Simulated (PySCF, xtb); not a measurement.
C4H10O, SMILES CCOCC.

GFN2-xTB (xtb) at its own geometry gives an orbital gap of 11.58 eV and a dipole moment of 1.41 D.

The structure is a stationary point at PBE0-D3(BJ)/def2-SVP. One conformer was computed; it need not be the lowest.

Q: What does PBE0/def2-TZVP in PySCF give? (An estimate is asked for; the answer gives what the named calculation found.)

A: gap 8.61 eV (levels -7.29 and 1.33 eV), dipole 1.11 D.
